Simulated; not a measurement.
Molecule: C$_{4}$H$_{3}$N$_{2}$ (charge 0, doublet). It need not be the lowest isomer of its formula. 
Coordinates optimised at B3LYP-D3(BJ)/def2-TZVP:
SMILES: [c]1cncnc1
```xyz
9

C      0.1239    -1.3527     0.0353
C      1.2525    -0.5782     0.1139
N      1.1247     0.7573     0.0786
C     -0.1130     1.2330    -0.0322
N     -1.2431     0.5353    -0.1123
C     -1.1261    -0.8012    -0.0779
H      2.2538    -0.9821     0.2039
H     -0.2119     2.3129    -0.0603
H     -2.0370    -1.3842    -0.1421
```
Charge 0, spin multiplicity 2.

Wanted: atomisation energy (electronic, to ground-state atoms), in kcal/mol. Valence correlation only, unless marked. UHF or UKS for open shells. No spin-orbit coupling. No relativistic terms. The coupled-cluster limit lacks core correlation, which all-electron functionals hold. CBS(X,Y): correlation extrapolated as X^-3; Hartree-Fock from the larger set. The bracket is a focal-point correction in the basis named. The program attaches cautions to a run behind SCS-MP2/6-31G: large difference. The program attaches cautions to a run behind CCSD/STO-3G: large difference. The program attaches cautions to a run behind CCSD(T)/6-31G: large difference.

| level | program | atomisation energy (kcal/mol) | minus last row |
|---|---|---|---|
| HF/cc-pVDZ | unnamed code | 653.8 | -329.3 |
| revPBE-D3(BJ)/def2-TZVPD | unnamed code + dftd3 | 1015.6 | 32.5 |
| revPBE-D4/def2-TZVPD | unnamed code + dftd4 | 1020.5 | 37.4 |
| B3LYP-D4/def2-TZVPD | unnamed code + dftd4 | 1000.6 | 17.5 |
| PBE0-D3(BJ)/def2-TZVPD | unnamed code + dftd3 | 1015.0 | 31.9 |
| PBE0/def2-QZVPP | unnamed code | 1011.4 | 28.3 |
| r2SCANh-D4/def2-TZVPD | unnamed code + dftd4 | 990.7 | 7.6 |
| LC-wPBE/def2-TZVPD | unnamed code | 997.9 | 14.8 |
| SCS-MP2/6-31G | unnamed code | 796.3 | -186.8 |
| CCSD/STO-3G | unnamed code | 877.1 | -106.0 |
| CCSD(T)/6-31G | unnamed code | 817.4 | -165.7 |
| CCSD(T)/6-31G* | unnamed code | 902.7 | -80.4 |
| CCSD(T)/cc-pwCVTZ | unnamed code | 952.7 | -30.4 |
| RI-MP2/CBS(cc-pVTZ,cc-pVQZ)+[CCSD(T)-MP2]/cc-pVTZ | unnamed code | 982.5 | -0.6 |
| CCSD(T)/CBS(cc-pVTZ,cc-pVQZ) | unnamed code | 983.1 | 0.0 |

The UHF reference is spin-contaminated (<S^2> 0.61 over the pure value in the largest basis). The T1 diagnostic of CCSD in the largest basis is 0.049, which is high, so the coupled-cluster rows are less sure than usual.
